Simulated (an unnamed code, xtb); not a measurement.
## CH7BGaN: which of two structures lies lower

We compare I, a singlet given by its coordinates, with II, `CB[NH][GaH2]`, a singlet. Both are isolated molecules in the gas phase, relaxed with B3LYP-D3(BJ)/def2-SVP; the shapes shown needn't be the lowest conformers.

I (Å):

```yaml
atoms:
  - { symbol: C, position_ang: [-0.0841, -0.2203, -0.5311] }
  - { symbol: B, position_ang: [1.2276, 0.0005, 0.3752] }
  - { symbol: Ga, position_ang: [1.0248, 2.1502, 1.6746] }
  - { symbol: N, position_ang: [0.8806, 0.0336, 1.9094] }
  - { symbol: H, position_ang: [0.1372, -0.1051, -1.6047] }
  - { symbol: H, position_ang: [-0.9082, 0.4829, -0.2989] }
  - { symbol: H, position_ang: [-0.4933, -1.2382, -0.3924] }
  - { symbol: H, position_ang: [2.2116, -0.6801, 0.1367] }
  - { symbol: H, position_ang: [1.6636, 1.2251, 0.1251] }
  - { symbol: H, position_ang: [-0.0298, -0.3553, 2.1544] }
  - { symbol: H, position_ang: [1.5757, -0.3997, 2.5166] }
```

Close contacts (Å): C1–B2 1.61, B2–Ga3 2.52, B2–N4 1.57, Ga3–N4 2.13, C1–H5 1.10, C1–H6 1.11, C1–H7 1.11, B2–H8 1.22, B2–H9 1.32, Ga3–H9 1.91, N4–H10 1.02, N4–H11 1.02.

II (Å):

```csv
atom,x (Å),y (Å),z (Å)
C,-0.0781,-0.7590,-0.6511
B,-0.8724,0.2438,0.2704
Ga,-2.9004,2.2804,0.8123
N,-1.9145,1.0734,-0.2023
H,-0.1672,-1.7876,-0.2569
H,-0.3986,-0.7665,-1.7065
H,1.0020,-0.5272,-0.6208
H,-0.5915,0.3243,1.4500
H,-2.1411,0.9971,-1.1934
H,-2.5449,2.3886,2.3279
H,-4.0057,3.0824,0.0409
```

Problem. Which of the two would you expect CCSD(T)/def2-SVP + ΔMP2/def2-TZVPP electronic energies to favour?

Solution. Structure II; the calculation gives E(II) − E(I) = −18.9 kJ/mol.

The same difference at several levels:

```json
{"level": "B3LYP-D3(BJ)/def2-SVP", "geometry": "B3LYP-D3(BJ)/def2-SVP", "E(II) − E(I) (kJ/mol)": "−3.1", "departure from the last row (kJ/mol)": "+15.8", "job, with rough time for the two": "optimisation, 38 s"}
{"level": "HF/def2-SVP", "geometry": "B3LYP-D3(BJ)/def2-SVP", "E(II) − E(I) (kJ/mol)": "−65.0", "departure from the last row (kJ/mol)": "−46.1", "job, with rough time for the two": "part of the CCSD(T) run"}
{"level": "MP2/def2-SVP", "geometry": "B3LYP-D3(BJ)/def2-SVP", "E(II) − E(I) (kJ/mol)": "−36.9", "departure from the last row (kJ/mol)": "−18.0", "job, with rough time for the two": "part of the CCSD(T) run"}
{"level": "CCSD(T)/def2-SVP", "geometry": "B3LYP-D3(BJ)/def2-SVP", "E(II) − E(I) (kJ/mol)": "−24.2", "departure from the last row (kJ/mol)": "−5.3", "job, with rough time for the two": "single point"}
{"level": "CCSD(T)/def2-SVP + ΔMP2/def2-TZVPP", "geometry": "B3LYP-D3(BJ)/def2-SVP", "E(II) − E(I) (kJ/mol)": "−18.9", "departure from the last row (kJ/mol)": "", "job, with rough time for the two": "single point, 19 s"}
```

The levels shown agree on the order. The largest departure from CCSD(T)/def2-SVP + ΔMP2/def2-TZVPP is that of HF/def2-SVP, 46.1 kJ/mol. Levels run at GFN2-xTB geometries aren't shown. The last row adds to CCSD(T) the change of the MP2 difference between the two basis sets, here +5.3 kJ/mol.

With harmonic frequencies from B3LYP-D3(BJ)/def2-SVP (ideal gas, rigid rotor, one conformer each, 298.15 K, 1 atm): on the last row, ΔE + ΔZPE = −35.5 kJ/mol. A mode under 50 cm⁻¹ makes harmonic enthalpies and free energies unreliable, so none is given.

The correlated steps freeze 12 core orbitals; the filled d shell of Ga is correlated, in a basis made for valence electrons. Run with the unnamed code; the last row on 2 threads of Intel(R) Xeon(R) 6975P-C (Granite Rapids) on a shared host.
